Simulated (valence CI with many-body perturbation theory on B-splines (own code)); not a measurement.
E1 line list for Mt⁹⁴⁺

Method: configuration interaction combined with many-body perturbation theory (CI+MBPT): five valence electrons over a frozen Dirac-Fock core [Ne], a basis of 11 s, 11 p, 10 d, 8 f, 5 g, 2 h functions for each j, with the one-electron correlation potential Σ1, the two-electron term Σ2, the three-electron term Σ3, Breit, model QED; selected CI, second order for the rest, scaled by the run's own slope (own B-spline code, finite nucleus).

No measured spectrum was set against this ion. As an estimate, large intervals hold to a few tenths of a per cent, small ones and those within an open d or f shell to about a per cent. Among the levels kept, up to 3900 cm⁻¹ of a level comes from second order outside the variational space, and about a tenth of that is noise between levels of different J, which matters for small intervals.

Lines 201 to 250 of 577 in falling wavelength, among levels below 52990 × 10³ cm⁻¹, chosen from the strongest by gf and those to the six lowest levels. Wavelengths and rates use the calculated energies. Electric multipoles are in the length gauge, E1 and E2 with the static RPA response of the core. Weak lines are less certain than strong ones. Lines between different terms over intervals too small for the method are left out, as are lines whose strength nearly cancels. The highest levels of a list are the least certain.

Levels are named by their leading jj configuration (3d3/2^4 stands for four electrons in 3d with j = 3/2), which in mixed levels can hold well under half, so a name can repeat and another be missing. Letters in brackets count levels of one name in rising energy.

```tsv
λ vac (nm)	Upper	Lower	A (s⁻¹)	S (a.u.) with core polarisation	S without
0.4363	(3s 3p1/2 3p3/2^2 3d3/2) J=1/2 [a]	(3s^2 3p1/2 3p3/2 3d3/2) J=1/2 [a]	1.78e+13	1.46e-03	1.48e-03
0.4363	(3s 3p1/2 3p3/2^2 3d3/2) J=7/2 [b]	(3s^2 3p1/2 3p3/2 3d3/2) J=5/2 [b]	3.21e+12	1.05e-03	1.06e-03
0.4362	(3s 3p1/2 3p3/2^2 3d3/2) J=3/2 [a]	(3s^2 3p1/2 3p3/2 3d3/2) J=3/2 [a]	1.05e+13	1.73e-03	1.74e-03
0.4361	(3s 3p1/2 3p3/2^2 3d5/2) J=7/2 [a]	(3s^2 3p1/2 3p3/2 3d5/2) J=7/2 [a]	1.58e+13	5.18e-03	5.23e-03
0.4355	(3s 3p1/2 3p3/2^2 3d3/2) J=3/2 [e]	(3s^2 3p1/2 3p3/2 3d3/2) J=1/2 [c]	1.59e+13	2.60e-03	2.62e-03
0.4353	(3p1/2^2 3p3/2^2 3d3/2) J=7/2	(3s 3p1/2^2 3p3/2 3d3/2) J=5/2 [b]	7.42e+12	2.42e-03	2.44e-03
0.4351	(3s 3p1/2 3p3/2^2 3d3/2) J=5/2 [a]	(3s^2 3p1/2 3p3/2 3d3/2) J=5/2 [a]	6.23e+12	1.52e-03	1.53e-03
0.4346	(3s 3p1/2 3p3/2^2 3d5/2) J=7/2 [b]	(3s^2 3p1/2 3p3/2 3d5/2) J=7/2 [b]	3.44e+12	1.12e-03	1.13e-03
0.4344	(3s 3p1/2 3p3/2^3) J=3/2 [a]	(3s^2 3p1/2 3p3/2^2) J=5/2	8.56e+11	1.39e-04	1.40e-04
0.4341	(3s 3p1/2 3p3/2^2 3d5/2) J=11/2	(3s^2 3p1/2 3p3/2 3d5/2) J=9/2	1.77e+13	8.59e-03	8.68e-03
0.4340	(3s 3p1/2 3p3/2^2 3d5/2) J=1/2 [a]	(3s^2 3p1/2 3p3/2 3d5/2) J=3/2 [a]	2.25e+13	1.82e-03	1.84e-03
0.4340	(3s 3p1/2^2 3p3/2 3d3/2) J=5/2 [a]	(3s^2 3p1/2^2 3d3/2) J=3/2	4.17e+11	1.01e-04	1.02e-04
0.4336	(3s 3p1/2^2 3p3/2 3d3/2) J=3/2 [a]	(3s^2 3p1/2^2 3d3/2) J=3/2	2.61e+12	4.20e-04	4.24e-04
0.4336	(3s 3p1/2 3p3/2^2 3d5/2) J=9/2 [b]	(3s^2 3p1/2 3p3/2 3d5/2) J=9/2	1.31e+13	5.27e-03	5.32e-03
0.4335	(3s 3p1/2 3p3/2^2 3d5/2) J=7/2 [b]	(3s^2 3p1/2 3p3/2 3d5/2) J=5/2 [b]	9.28e+12	2.98e-03	3.01e-03
0.4335	(3s 3p1/2 3p3/2^2 3d3/2) J=5/2 [a]	(3s^2 3p1/2 3p3/2 3d3/2) J=3/2 [a]	1.25e+13	3.01e-03	3.04e-03
0.4333	(3s 3p1/2^2 3p3/2 3d5/2) J=5/2	(3s^2 3p1/2^2 3d5/2) J=5/2	9.28e+12	2.24e-03	2.26e-03
0.4331	(3s 3p1/2^2 3p3/2^2) J=5/2	(3s^2 3p1/2^2 3p3/2) J=3/2	1.25e+13	3.02e-03	3.04e-03
0.4330	(3s 3p1/2 3p3/2^2 3d5/2) J=9/2 [c]	(3s^2 3p1/2 3p3/2 3d5/2) J=7/2 [b]	1.89e+13	7.59e-03	7.66e-03
0.4328	(3s 3p1/2 3p3/2^2 3d3/2) J=5/2 [e]	(3s^2 3p1/2 3p3/2 3d3/2) J=3/2 [c]	1.38e+13	3.32e-03	3.36e-03
0.4327	(3s 3p1/2^2 3p3/2 3d3/2) J=1/2 [a]	(3s^2 3p1/2^2 3d3/2) J=3/2	4.37e+11	3.49e-05	3.53e-05
0.4323	(3s 3p1/2 3p3/2^2 3d3/2) J=7/2 [a]	(3s^2 3p1/2 3p3/2 3d3/2) J=5/2 [a]	3.09e+13	9.84e-03	9.94e-03
0.4322	(3s 3p1/2 3p3/2^2 3d3/2) J=7/2 [c]	(3s^2 3p1/2 3p3/2 3d3/2) J=5/2 [b]	4.26e+13	1.36e-02	1.37e-02
0.4321	(3s 3p1/2 3p3/2 3d3/2^2) J=3/2 [g]	(3s^2 3p1/2 3d3/2^2) J=3/2	1.70e+13	2.71e-03	2.73e-03
0.4320	(3s 3p1/2 3p3/2^3) J=3/2 [a]	(3s^2 3p1/2 3p3/2^2) J=3/2	3.63e+13	5.78e-03	5.83e-03
0.4319	(3s 3p1/2 3p3/2^2 3d5/2) J=3/2 [b]	(3s^2 3p1/2 3p3/2 3d5/2) J=5/2 [b]	9.64e+12	1.53e-03	1.55e-03
0.4317	(3s 3p1/2 3p3/2^2 3d3/2) J=9/2	(3s^2 3p1/2 3p3/2 3d3/2) J=7/2	3.33e+13	1.32e-02	1.34e-02
0.4317	(3s 3p1/2^2 3p3/2 3d5/2) J=7/2 [a]	(3s^2 3p1/2^2 3d5/2) J=5/2	1.27e+12	4.03e-04	4.06e-04
0.4316	(3s 3p1/2 3p3/2^2 3d3/2) J=3/2 [f]	(3s^2 3p1/2 3p3/2 3d3/2) J=3/2 [c]	6.45e+12	1.02e-03	1.03e-03
0.4316	(3s 3p1/2 3p3/2^2 3d5/2) J=5/2 [d]	(3s^2 3p1/2 3p3/2 3d5/2) J=3/2 [b]	5.49e+12	1.31e-03	1.32e-03
0.4314	(3s 3p1/2 3p3/2^2 3d5/2) J=7/2 [c]	(3s^2 3p1/2 3p3/2 3d5/2) J=5/2 [b]	1.70e+13	5.39e-03	5.45e-03
0.4309	(3s 3p1/2 3p3/2^2 3d5/2) J=3/2 [c]	(3s^2 3p1/2 3p3/2 3d5/2) J=1/2	1.90e+13	3.00e-03	3.03e-03
0.4309	(3s 3p1/2 3p3/2^2 3d5/2) J=5/2 [a]	(3s^2 3p1/2 3p3/2 3d5/2) J=3/2 [a]	1.58e+13	3.75e-03	3.78e-03
0.4308	(3p1/2^2 3p3/2^2 3d3/2) J=1/2	(3s 3p1/2^2 3p3/2 3d3/2) J=1/2 [b]	3.45e+13	2.72e-03	2.75e-03
0.4307	(3s 3p1/2 3p3/2^2 3d5/2) J=5/2 [c]	(3s^2 3p1/2 3p3/2 3d5/2) J=5/2 [b]	1.90e+13	4.51e-03	4.55e-03
0.4306	(3s 3p1/2 3p3/2^2 3d3/2) J=1/2 [c]	(3s^2 3p1/2 3p3/2 3d3/2) J=3/2 [c]	1.88e+13	1.48e-03	1.50e-03
0.4304	(3s 3p1/2^2 3p3/2 3d5/2) J=3/2 [a]	(3s^2 3p1/2^2 3d5/2) J=5/2	6.50e+12	1.02e-03	1.03e-03
0.4304	(3s 3p1/2 3p3/2 3d3/2^2) J=3/2 [g]	(3s^2 3p1/2 3d3/2^2) J=1/2	1.28e+13	2.01e-03	2.03e-03
0.4303	(3s^2 3p3/2 3d3/2^2) J=3/2 [a]	(3s^2 3p1/2 3p3/2 3d3/2) J=3/2 [c]	1.94e+13	3.05e-03	3.08e-03
0.4301	(3s 3p1/2 3p3/2^2 3d5/2) J=3/2 [a]	(3s^2 3p1/2 3p3/2 3d5/2) J=5/2 [a]	2.80e+13	4.39e-03	4.44e-03
0.4301	(3s 3p1/2 3p3/2^2 3d3/2) J=3/2 [b]	(3s^2 3p1/2 3p3/2 3d3/2) J=3/2 [b]	1.05e+13	1.65e-03	1.66e-03
0.4300	(3s 3p1/2 3p3/2^2 3d5/2) J=7/2 [b]	(3s^2 3p1/2 3p3/2 3d5/2) J=5/2 [a]	1.46e+13	4.57e-03	4.61e-03
0.4299	(3s 3p1/2 3p3/2^2 3d5/2) J=5/2 [b]	(3s^2 3p1/2 3p3/2 3d5/2) J=5/2 [a]	6.79e+12	1.60e-03	1.61e-03
0.4298	(3s 3p1/2 3p3/2^2 3d3/2) J=3/2 [b]	(3s^2 3p1/2 3p3/2 3d3/2) J=1/2 [b]	1.31e+13	2.05e-03	2.07e-03
0.4297	(3s 3p1/2 3p3/2^2 3d5/2) J=5/2 [e]	(3s^2 3p1/2 3p3/2 3d5/2) J=3/2 [b]	2.33e+13	5.48e-03	5.53e-03
0.4295	(3s 3p1/2 3p3/2^2 3d5/2) J=1/2 [c]	(3s^2 3p1/2 3p3/2 3d5/2) J=1/2	1.70e+13	1.33e-03	1.34e-03
0.4294	(3s 3p1/2 3p3/2^3) J=1/2	(3s^2 3p1/2 3p3/2^2) J=1/2	3.94e+13	3.08e-03	3.11e-03
0.4294	(3s 3p1/2 3p3/2^2 3d3/2) J=1/2 [c]	(3s^2 3p1/2 3p3/2 3d3/2) J=1/2 [c]	5.38e+13	4.21e-03	4.25e-03
0.4293	(3s 3p1/2 3p3/2^2 3d5/2) J=5/2 [d]	(3s^2 3p1/2 3p3/2 3d5/2) J=7/2 [b]	1.39e+13	3.25e-03	3.29e-03
0.4291	(3s 3p1/2 3p3/2^3) J=5/2	(3s^2 3p1/2 3p3/2^2) J=5/2	4.26e+13	9.97e-03	1.01e-02
```

Timing: the run behind this took 2.1 min of wall time on one thread of Intel Xeon Platinum 8488C (Sapphire Rapids). The host was shared with other jobs.
